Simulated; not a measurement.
Input:

Input:
```yaml
crystal:
  periodic: [false, false, false]
  atoms:
    - {symbol: C, position_ang: [1.53788800, -0.00507245, 0.00900371]}
    - {symbol: C, position_ang: [0.06007826, 0.06220676, -0.07739376]}
    - {symbol: C, position_ang: [-0.99362372, 0.71357322, 0.32251957]}
    - {symbol: C, position_ang: [-1.10452683, -0.84476233, -0.24609088]}
    - {symbol: H, position_ang: [1.80518062, -0.92399338, 0.55106033]}
    - {symbol: H, position_ang: [2.00061200, -0.08763088, -0.98291102]}
    - {symbol: H, position_ang: [1.97797608, 0.85910783, 0.52264672]}
    - {symbol: H, position_ang: [-1.28372466, 1.35963751, 1.14481047]}
    - {symbol: H, position_ang: [-1.49893834, -0.76279241, -1.28383829]}
basis:
  gaussian:
    orbitals: def2-TZVPD
hamiltonian:
  xc: {name: r2SCAN}
total_charge: -1
output: {forces: true}
```

**Question.** Which total energy does the run end on?

**Answer.** -155.21464 Eh (r2SCAN/def2-TZVPD). The basis has 193 functions.

It need not be the lowest isomer of its formula. Whether it binds its extra electron was not tested at this geometry.
